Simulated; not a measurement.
H3Al2, SMILES `[AlH-][AlH2]` (lower singlet) (charge -1, multiplicity 1). This singlet lies 0.13 eV below the relaxed triplet at the level frozen-core CCSD(T)/aug-cc-pVTZ.

Cartesian coordinates (Å):
```xyz
5

Al     1.6300    -0.0493     0.7406
Al    -0.7937     0.0166    -0.1788
H      2.7261     0.0091    -0.4973
H     -1.7867    -1.2889    -0.1139
H     -1.7757     1.3125     0.0494
```
Charge -1, spin multiplicity 1.

The restricted HF start is unstable towards unrestricted orbitals.

Q: Give the natural occupations of the active orbitals, the CASSCF energy and the corrected energy for frozen-core SC-NEVPT2@CASSCF(2e,2o)/aug-cc-pVTZ // B3LYP-D3(BJ)/def2-TZVPD.

A: 
```yaml
natural_occupations: 1.85, 0.15
CASSCF energy: -485.5696 Ha
corrected_energy: -485.7337 Ha
```
